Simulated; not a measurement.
Input:

Input:
```yaml
crystal:
  periodic: [false, false, false]
  atoms:
    - {symbol: Zr, position_ang: [-0.00000000, -0.00000000, -0.34298148]}
    - {symbol: F, position_ang: [0.00000000, 0.00000000, 1.52436215]}
basis:
  gaussian:
    orbitals: def2-TZVPD
hamiltonian:
  xc: {name: r2SCAN}
total_charge: -1
magnetization: {spin_polarized: true, initial_magnetization: 2}
```

**Question.** What final total energy does it print?

**Answer.** -146.91107 Eh (r2SCAN/def2-TZVPD). The basis has 80 functions.

This state (charge -1, triplet) is run at the relaxed geometry of the species with charge 0 and multiplicity 2.

The determinant is spin-contaminated: <S^2> is 2.33 against 2.00 for a pure state.
